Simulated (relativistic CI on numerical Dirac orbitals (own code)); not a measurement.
Fm LXI: computed level list

These numbers are calculated, not measured: Dirac-Coulomb-Breit CI, KLI orbitals optimised for each configuration, a model potential for QED, unscaled Slater integrals (own radial code, finite nucleus).

CI space (outside the closed core [Ar] 3d10): 4s²4p⁶4d⁴, 4s²4p⁶4d³4f, 4s²4p⁵4d⁵, 4s²4p⁵4d⁴4f, 4s4p⁶4d⁵, 4s4p⁶4d⁴4f, 4s²4p⁶4d²4f5s, 4s²4p⁶4d³5s, 4s²4p⁶4d³5p, 4s²4p⁶4d³5d, 4s²4p⁵4d⁴5s, 4s²4p⁶4d³5f, 4p⁶4d⁵4f, 4s4p⁶4d³4f5s, 4s²4p⁶4d²5s5p, 4s²4p⁶4d³6s, 4s²4p⁶4d³6p, 4s²4p⁶4d³6f, 4s²4p⁶4d³7p, 4p⁶4d⁶, 4p⁵4d⁷, 4p⁵4d⁶4f, 4s²4p⁶4d²5s², 4s²4p⁶4d4f5s², 4s²4p⁵4d²4f5s², 4s4p⁶4d²4f5s². Double excitations out of closed p, d and f shells are left out; levels of such configurations are missing from the list, as are those of other unlisted configurations, and high levels can miss mixing partners. These lack a partner that the ground configuration has and come out too high: 4s²4p⁵4d⁴5s.

The lowest level is 4s²4p⁶4d⁴ ³P0, with 61 % of that term; Hund's rules for 4s²4p⁶4d⁴ give ⁵D with J = 0, of which the calculation keeps J, while another term leads.

| No. | Configuration | Term | J | E (10³ cm⁻¹) | % | jj configuration (%) |
| --- | --- | --- | --- | --- | --- | --- |
| 1 | 4s²4p⁶4d⁴ | ³P | 0 | 0.0 | 61 | 4d3/2^4 (99) |
| 2 | 4s²4p⁶4d⁴ | ⁵D | 1 | 669.8 | 53 | 4d3/2^3 4d5/2 (99) |
| 3 | 4s²4p⁶4d⁴ | ³F | 4 | 731.9 | 27 | 4d3/2^3 4d5/2 (99) |
| 4 | 4s²4p⁶4d⁴ | ⁵D | 2 | 753.3 | 23 | 4d3/2^3 4d5/2 (98) |
| 5 | 4s²4p⁶4d⁴ | ³F | 3 | 766.5 | 32 | 4d3/2^3 4d5/2 (99) |
| 6 | 4s²4p⁶4d⁴ | ⁵D | 2 | 1382.6 | 61 | 4d3/2^2 4d5/2^2 (98) |
| 7 | 4s²4p⁶4d⁴ | ⁵D | 0 | 1386.8 | 67 | 4d3/2^2 4d5/2^2 (99) |
| 8 | 4s²4p⁶4d⁴ | ³H | 4 | 1401.9 | 40 | 4d3/2^2 4d5/2^2 (99) |
| 9 | 4s²4p⁶4d⁴ | ⁵D | 3 | 1410.2 | 47 | 4d3/2^2 4d5/2^2 (98) |
| 10 | 4s²4p⁶4d⁴ | ³H | 5 | 1428.2 | 65 | 4d3/2^2 4d5/2^2 (99) |
| 11 | 4s²4p⁶4d⁴ | ¹I | 6 | 1444.6 | 56 | 4d3/2^2 4d5/2^2 (99) |
| 12 | 4s²4p⁶4d⁴ | ³D | 1 | 1459.4 | 46 | 4d3/2^2 4d5/2^2 (99) |
| 13 | 4s²4p⁶4d⁴ | ³F | 3 | 1469.0 | 45 | 4d3/2^2 4d5/2^2 (99) |
| 14 | 4s²4p⁶4d⁴ | ³G | 4 | 1477.0 | 50 | 4d3/2^2 4d5/2^2 (99) |
| 15 | 4s²4p⁶4d⁴ | ³F | 2 | 1487.0 | 34 | 4d3/2^2 4d5/2^2 (99) |
| 16 | 4s²4p⁶4d⁴ | ³F | 2 | 1555.8 | 54 | 4d3/2^2 4d5/2^2 (99) |
| 17 | 4s²4p⁶4d⁴ | ³F | 4 | 1576.6 | 64 | 4d3/2^2 4d5/2^2 (99) |
| 18 | 4s²4p⁶4d⁴ | ¹D | 2 | 1649.0 | 53 | 4d3/2^2 4d5/2^2 (98) |
| 19 | 4s²4p⁶4d⁴ | ¹S | 0 | 1745.1 | 59 | 4d3/2^2 4d5/2^2 (97) |
| 20 | 4s²4p⁶4d⁴ | ⁵D | 4 | 2119.5 | 43 | 4d3/2 4d5/2^3 (99) |
| 21 | 4s²4p⁶4d⁴ | ⁵D | 3 | 2125.6 | 38 | 4d3/2 4d5/2^3 (99) |
| 22 | 4s²4p⁶4d⁴ | ³D | 1 | 2153.9 | 42 | 4d3/2 4d5/2^3 (99) |
| 23 | 4s²4p⁶4d⁴ | ³G | 5 | 2159.9 | 65 | 4d3/2 4d5/2^3 (99) |
| 24 | 4s²4p⁶4d⁴ | ³H | 6 | 2162.4 | 56 | 4d3/2 4d5/2^3 (99) |
| 25 | 4s²4p⁶4d⁴ | ³F | 2 | 2204.3 | 45 | 4d3/2 4d5/2^3 (99) |
| 26 | 4s²4p⁶4d⁴ | ³D | 3 | 2212.7 | 36 | 4d3/2 4d5/2^3 (99) |
| 27 | 4s²4p⁶4d⁴ | ¹S | 0 | 2247.9 | 63 | 4d3/2 4d5/2^3 (96) |
| 28 | 4s²4p⁶4d⁴ | ³P | 1 | 2290.4 | 85 | 4d3/2 4d5/2^3 (99) |
| 29 | 4s²4p⁶4d⁴ | ³F | 3 | 2291.2 | 62 | 4d3/2 4d5/2^3 (99) |
| 30 | 4s²4p⁶4d⁴ | ¹G | 4 | 2294.2 | 60 | 4d3/2 4d5/2^3 (99) |
| 31 | 4s²4p⁶4d⁴ | ¹D | 2 | 2309.8 | 50 | 4d3/2 4d5/2^3 (97) |
| 32 | 4p⁵4d⁵(2D) | ³F° | 4 | 2858.4 | 30 | 4p3/2^3 4d5/2 (97) |
| 33 | 4p⁵4d⁵(2D) | ³P° | 2 | 2890.9 | 23 | 4p3/2^3 4d5/2 (97) |
| 34 | 4s²4p⁶4d⁴ | ³F | 4 | 2894.2 | 45 | 4d5/2^4 (99) |
| 35 | 4s²4p⁶4d⁴ | ¹D | 2 | 2942.9 | 28 | 4d5/2^4 (99) |
| 36 | 4p⁵4d⁵(2D) | ³D° | 3 | 2954.0 | 29 | 4p3/2^3 4d5/2 (97) |
| 37 | 4p⁵4d⁵(2F) | ³D° | 1 | 3001.7 | 26 | 4p3/2^3 4d5/2 (70) |
| 38 | 4s²4p⁶4d⁴ | ³P | 0 | 3071.2 | 59 | 4d5/2^4 (98) |
| 39 | 4d³(2D)4f | ³H° | 4 | 3188.9 | 41 | 4d3/2^3 4f5/2 (98) |
| 40 | 4d³(2D)4f | ³F° | 2 | 3218.6 | 37 | 4d3/2^3 4f5/2 (97) |
| 41 | 4d³(2D)4f | ³G° | 3 | 3278.0 | 39 | 4d3/2^3 4f5/2 (97) |
| 42 | 4d³(2D)4f | ³P° | 2 | 3440.6 | 17 | 4d3/2^3 4f7/2 (73) |
| 43 | 4d³(2D)4f | ³H° | 5 | 3474.2 | 22 | 4d3/2^3 4f7/2 (80) |
| 44 | 4p⁵4d⁵(6S) | ⁷P° | 4 | 3490.1 | 21 | 4p3/2^3 4d3/2^3 4d5/2^2 (71) |
| 45 | 4d³(2D)4f | ³F° | 3 | 3495.5 | 16 | 4d3/2^3 4f7/2 (65) |
| 46 | 4s²4p⁵4d⁵ | ³F° | 4 | 3523.1 | 14 | 4p3/2^3 4d3/2^3 4d5/2^2 (56) |
| 47 | 4p⁵4d⁵(2F) | ³F° | 3 | 3546.2 | 20 | 4p3/2^3 4d3/2^3 4d5/2^2 (97) |
| 48 | 4p⁵4d⁵(4D) | ⁵F° | 5 | 3551.4 | 31 | 4p3/2^3 4d3/2^3 4d5/2^2 (98) |
| 49 | 4p⁵4d⁵(2G) | ³H° | 6 | 3560.3 | 39 | 4p3/2^3 4d3/2^3 4d5/2^2 (98) |
| 50 | 4p⁵4d⁵(2F) | ³F° | 2 | 3567.9 | 21 | 4p3/2^3 4d3/2^3 4d5/2^2 (95) |
| 51 | 4p⁵4d⁵(4D) | ⁵P° | 1 | 3571.9 | 29 | 4p3/2^3 4d3/2^3 4d5/2^2 (97) |
| 52 | 4p⁵4d⁵(2F) | ³F° | 4 | 3591.1 | 30 | 4p3/2^3 4d3/2^3 4d5/2^2 (94) |
| 53 | 4p⁵4d⁵(2H) | ³I° | 7 | 3593.0 | 47 | 4p3/2^3 4d3/2^3 4d5/2^2 (99) |
| 54 | 4p⁵4d⁵(4D) | ³F° | 3 | 3608.2 | 21 | 4p3/2^3 4d3/2^3 4d5/2^2 (85) |
| 55 | 4d³(2D)4f | ³D° | 1 | 3622.6 | 29 | 4d3/2^3 4f5/2 (68) |
| 56 | 4p⁵4d⁵(2S) | ³P° | 2 | 3651.3 | 13 | 4p3/2^3 4d3/2^3 4d5/2^2 (77) |
| 57 | 4p⁵4d⁵(2G) | ³G° | 4 | 3652.5 | 22 | 4p3/2^3 4d3/2^3 4d5/2^2 (94) |
| 58 | 4p⁵4d⁵(2G) | ³H° | 6 | 3652.7 | 45 | 4p3/2^3 4d3/2^3 4d5/2^2 (99) |
| 59 | 4p⁵4d⁵(2G) | ³G° | 5 | 3655.2 | 30 | 4p3/2^3 4d3/2^3 4d5/2^2 (91) |
| 60 | 4p⁵4d⁵(2D) | ³D° | 3 | 3657.6 | 24 | 4p3/2^3 4d3/2^3 4d5/2^2 (85) |
| 61 | 4p⁵4d⁵(2D) | ³F° | 4 | 3658.4 | 32 | 4p3/2^3 4d3/2^3 4d5/2^2 (79) |
| 62 | 4p⁵4d⁵(2D) | ³P° | 0 | 3667.6 | 37 | 4p3/2^3 4d3/2^3 4d5/2^2 (72) |
| 63 | 4p⁵4d⁵(2F) | ³G° | 5 | 3676.1 | 33 | 4p3/2^3 4d3/2^3 4d5/2^2 (80) |
| 64 | 4p⁵4d⁵(2F) | ³D° | 2 | 3677.9 | 27 | 4p3/2^3 4d3/2^3 4d5/2^2 (82) |
| 65 | 4p⁵4d⁵(2F) | ³D° | 1 | 3682.2 | 31 | 4p3/2^3 4d3/2^3 4d5/2^2 (87) |
| 66 | 4p⁵4d⁵(2G) | ³F° | 2 | 3705.1 | 25 | 4p3/2^3 4d3/2^3 4d5/2^2 (90) |
| 67 | 4p⁵4d⁵(2F) | ³D° | 1 | 3714.8 | 25 | 4p3/2^3 4d3/2^3 4d5/2^2 (73) |
| 68 | 4p⁵4d⁵(2H) | ³G° | 3 | 3732.9 | 17 | 4p3/2^3 4d3/2^3 4d5/2^2 (70) |
| 69 | 4p⁵4d⁵(2D) | ³D° | 2 | 3747.1 | 31 | 4p3/2^3 4d3/2^3 4d5/2^2 (86) |
| 70 | 4p⁵4d⁵(2D) | ³F° | 4 | 3751.5 | 16 | 4p3/2^3 4d3/2^3 4d5/2^2 (65) |

Energies count from the lowest computed level; ° marks odd parity. Percentages are summed over parent terms; the parents shown are those of the largest component, closed shells are left out there. Filled j subshells are mostly left out of the jj labels.

The mean weight of the leading LS term, summed over parents, in these 70 levels is 39 %, and that of the leading jj configuration (from the same eigenvectors) 92 %, so jj coupling describes them better and the LS labels are nominal.

At this charge energies of transitions that change n are usually good to better than 1 %, and those within a shell (Δn = 0) to a few per cent.

LS names give the leading component of a level, which can be under half, so a name can repeat, a term be missing and a line seem to break the LS rules.

The run behind this took 11 s on one thread of Arm Neoverse V2. The host was shared, so the time is rough.
